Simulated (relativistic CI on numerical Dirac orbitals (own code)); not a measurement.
**Level scheme of Og¹¹²⁺**

These numbers are calculated, not measured: Dirac-Coulomb-Breit CI, KLI orbitals optimised for each configuration, a model potential for QED, unscaled Slater integrals (own radial code, finite nucleus).

Configuration list (outside the closed core 1s2): 2s2 2p2, 2s 2p3, 2p4, 2s2 2p 3s, 2s2 2p 3p, 2s2 2p 3d, 2p3 3s, 2s 2p2 3s, 2s2 2p 4s, 2p3 3p, 2s2 3s2, 2s2 2p 4p, 2p3 3d, 2s 2p2 3p, 2s2 2p 4d, 2s2 2p 4f. Levels of other configurations are missing.

The lowest level is 2s2 2p2 3P_0, with 67 % of that term; Hund's rules for 2s2 2p2 give 3P with J = 0, in agreement.

| No. | Configuration | Term | J | E (10³ cm⁻¹) | % | Next component (%) | Landé g | Lifetime (s) |
| --- | --- | --- | --- | --- | --- | --- | --- | --- |
| 1 | 2s2 2p2 | 3P | 0 | 0 | 67 | 33 1S |  |  |
| 2 | 2s2 2p2 | 3P | 1 | 123113 | 100 |  | 1.420 | 6.03e-14 |
| 3 | 2s2 2p2 | 1D | 2 | 123151 | 66 | 34 3P | 1.053 | 1.23e-12 |
| 4 | 2s 2p3 | 3P° | 2 | 126783 | 50 | 23 5S° | 1.391 | 3.68e-12 |
| 5 | 2s 2p3 | 1P° | 1 | 128277 | 33 | 28 3D° | 1.082 | 4.03e-16 |
| 6 | 2s2 2p2 | 3P | 2 | 247816 | 65 | 33 1D | 1.235 | 1.23e-14 |
| 7 | 2s2 2p2 | 1S | 0 | 248886 | 66 | 33 3P |  | 1.20e-14 |
| 8 | 2s 2p3 | 5S° | 2 | 249965 | 52 | 44 3D° | 1.491 | 1.58e-15 |
| 9 | 2s 2p3 | 3D° | 3 | 250180 | 100 |  | 1.214 | 1.66e-15 |
| 10 | 2s 2p3 | 3P° | 0 | 251716 | 100 |  |  | 5.17e-16 |
| 11 | 2s 2p3 | 1D° | 2 | 251943 | 74 | 23 3D° | 0.970 | 2.67e-16 |
| 12 | 2s 2p3 | 3P° | 1 | 251983 | 56 | 28 1P° | 1.184 | 4.44e-16 |
| 13 | 2s 2p3 | 3S° | 1 | 252001 | 47 | 37 3D° | 1.255 | 2.85e-16 |
| 14 | 2p4 | 3P | 2 | 255931 | 66 | 33 1D | 1.237 | 2.73e-16 |
| 15 | 2p4 | 1S | 0 | 257012 | 65 | 33 3P |  | 2.65e-16 |
| 16 | 2s2 2p 3s | 3P° | 1 | 290607 | 67 | 33 1P° | 1.218 | 2.94e-16 |
| 17 | 2s2 2p 3s | 3P° | 0 | 290608 | 99 |  |  | 3.34e-16 |
| 18 | 2s2 2p 3p | 3D | 1 | 291450 | 74 | 22 1P | 0.550 | 2.12e-14 |
| 19 | 2s2 2p 3p | 3P | 0 | 292660 | 63 | 31 1S |  | 4.92e-15 |
| 20 | 2s 2p2 3s | 5P | 1 | 294098 | 38 | 33 3S | 1.892 | 3.30e-16 |
| 21 | 2s 2p2 3s | 3P | 0 | 295075 | 63 | 31 1S |  | 3.59e-16 |
| 22 | 2s 2p2 3p | 3P° | 1 | 295177 | 33 | 19 5D° | 1.224 | 1.79e-16 |
| 23 | 2s 2p2 3p | 3P° | 0 | 295299 | 55 | 38 5D° |  | 1.52e-14 |
| 24 | 2s2 2p 3p | 3D | 2 | 328285 | 50 | 33 1D | 1.093 | 2.86e-15 |
| 25 | 2s2 2p 3p | 3P | 1 | 328324 | 50 | 30 3S | 1.488 | 2.93e-15 |
| 26 | 2s2 2p 3d | 3F° | 2 | 329155 | 75 | 20 1D° | 0.692 | 4.97e-16 |
| 27 | 2s2 2p 3d | 3D° | 1 | 329344 | 50 | 33 1P° | 0.822 | 5.47e-17 |
| 28 | 2s 2p2 3p | 3P° | 2 | 331798 | 38 | 17 5P° | 1.430 | 2.96e-15 |
| 29 | 2s 2p2 3p | 3D° | 1 | 331969 | 28 | 27 3P° | 1.148 | 6.85e-16 |
| 30 | 2s2 2p 3d | 3F° | 3 | 336066 | 45 | 33 1F° | 1.050 | 9.46e-17 |
| 31 | 2s2 2p 3d | 3P° | 2 | 336067 | 48 | 35 3D° | 1.271 | 9.41e-17 |
| 32 | 2s 2p3 | 3P° | 2 | 376002 | 50 | 22 5S° | 1.382 | 5.24e-16 |
| 33 | 2s 2p3 | 1P° | 1 | 377494 | 34 | 27 3D° | 1.088 | 2.22e-16 |
| 34 | 2p4 | 3P | 1 | 380173 | 100 |  | 1.420 | 1.75e-16 |
| 35 | 2p4 | 1D | 2 | 380213 | 67 | 33 3P | 1.051 | 1.77e-16 |
| 36 | 2s2 2p 4s | 3P° | 1 | 386484 | 67 | 33 1P° | 1.232 | 4.50e-16 |
| 37 | 2s2 2p 4s | 3P° | 0 | 386496 | 100 |  |  | 4.98e-16 |
| 38 | 2s2 2p 4p | 3D | 1 | 386818 | 74 | 22 1P | 0.564 | 7.85e-16 |
| 39 | 2s2 2p 4p | 3P | 0 | 387272 | 67 | 33 1S |  | 7.93e-16 |
| 40 | 2s2 2p 4p | 3D | 2 | 401838 | 50 | 33 1D | 1.107 | 3.56e-15 |
| 41 | 2s2 2p 4p | 3P | 1 | 401857 | 50 | 30 3S | 1.512 | 3.70e-15 |
| 42 | 2s2 2p 4d | 3F° | 2 | 402173 | 75 | 20 1D° | 0.706 | 7.32e-16 |
| 43 | 2s2 2p 4d | 3D° | 1 | 402259 | 50 | 33 1P° | 0.844 | 1.26e-16 |
| 44 | 2s2 2p 4d | 3P° | 2 | 405139 | 48 | 36 3D° | 1.291 | 2.12e-16 |
| 45 | 2s2 2p 4d | 3F° | 3 | 405140 | 44 | 33 1F° | 1.065 | 2.14e-16 |

Energies count from the lowest computed level; ° marks odd parity; lifetimes are radiative, by E1, M1, E2, M2 decay to levels of this space only.

The mean weight of the leading LS term, summed over parents, in these 45 levels is 61 %, and that of the leading jj configuration (from the same eigenvectors) 100 %, so jj coupling describes them better and the LS labels are nominal.

At this charge energies of transitions that change n are usually good to better than 1 %, and those within a shell (Δn = 0) to a few per cent.

LS names give the leading component of a level, which can be under half, so a name can repeat, a term be missing and a line seem to break the LS rules.

Time and hardware: the run behind this took 1.3 s (wall time) on one thread (processor not recorded).
